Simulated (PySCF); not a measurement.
A side-by-side comparison of computed properties.

First species: C7H7N.
SMILES: `C([C@@H]1[C@H]2C[C@H]3[C@@H]1[C@@H]23)#N`

Second species: 2-vinylpyridine, C₇H₇N.
SMILES: `C=CC1=CC=CC=N1`

Levels: CAM-B3LYP/def2-SVPD for dipole moment, HOMO energy, LUMO energy, HOMO–LUMO gap, static isotropic polarisability and electronic spatial extent ⟨r²⟩ about the centre of nuclear charge; TDDFT CAM-B3LYP/def2-SVPD for lowest singlet excitation; TDA CAM-B3LYP/def2-SVPD for lowest triplet excitation (Tamm–Dancoff); GFN2-xTB for rotational constant A and rotational constant C. Geometries: GFN2-xTB. Each structure is a single optimised conformer of the isolated species, non-relativistic unless stated. Electronic properties by PySCF.

Dipoles, sizes and rotational constants follow the conformer. The torsions of the flexible species, by atom-mapped SMILES:
- `[CH2:1]=[CH:2][c:3]1[cH:4][cH:5][cH:6][cH:7][n:8]1`: C1–C2–C3–C4 180°

Values for the first species:

- Dipole moment: 4.44 D
- HOMO energy: -9.28 eV
- LUMO energy: 1.25 eV
- HOMO–LUMO gap: 10.53 eV
- Lowest singlet excitation: 7.58 eV
- Lowest triplet excitation (Tamm–Dancoff): 6.42 eV
- Static isotropic polarisability: 73.2 au
- Electronic spatial extent ⟨r²⟩ about the centre of nuclear charge: 818 bohr²
- Rotational constant A: 5.854 GHz
- Rotational constant C: 1.564 GHz

Question: Estimate the same properties for the second species, and the change in each.

Answer: 
```json
{"property": "dipole moment", "first": "4.44 D", "second": "1.88 D", "second less first": "-2.56 D"}
{"property": "HOMO energy", "first": "-9.28 eV", "second": "-8.02 eV", "second less first": "+1.26 eV"}
{"property": "LUMO energy", "first": "1.25 eV", "second": "-0.30 eV", "second less first": "-1.55 eV"}
{"property": "HOMO–LUMO gap", "first": "10.53 eV", "second": "7.72 eV", "second less first": "-2.81 eV"}
{"property": "lowest singlet excitation", "first": "7.58 eV", "second": "4.71 eV", "second less first": "-2.87 eV"}
{"property": "lowest triplet excitation (Tamm–Dancoff)", "first": "6.42 eV", "second": "3.29 eV", "second less first": "-3.13 eV"}
{"property": "static isotropic polarisability", "first": "73.2 au", "second": "89.7 au", "second less first": "+16.5 au"}
{"property": "electronic spatial extent ⟨r²⟩ about the centre of nuclear charge", "first": "818 bohr²", "second": "928 bohr²", "second less first": "+110 bohr²"}
{"property": "rotational constant A", "first": "5.854 GHz", "second": "5.380 GHz", "second less first": "-0.474 GHz"}
{"property": "rotational constant C", "first": "1.564 GHz", "second": "1.266 GHz", "second less first": "-0.298 GHz"}
```

On the first: The vertical singlet–triplet gap S1 − T1 is 1.16 eV (TDDFT singlet less Tamm–Dancoff triplet). The polarisability is 10.84 Å³ as a volume (1 au = 0.148185 Å³), or 1.31 au for each of the 56 electrons.

On the second: The vertical singlet–triplet gap S1 − T1 is 1.42 eV (TDDFT singlet less Tamm–Dancoff triplet; S1: HOMO−1→LUMO, weight 0.95; T1: HOMO→LUMO, weight 0.84). No computed singlet falls in the visible range (750 to 380 nm, 1.65 to 3.26 eV); S1 lies 1.45 eV above its blue end.

Cost: of two timed runs behind this (TDDFT CAM-B3LYP/def2-SVPD; inputs of 15 atoms), the shorter took 35 s of wall time and the longer 65 s, on one thread of Arm Neoverse V2 (where recorded). Some hosts were shared with other jobs, which can slow a run.
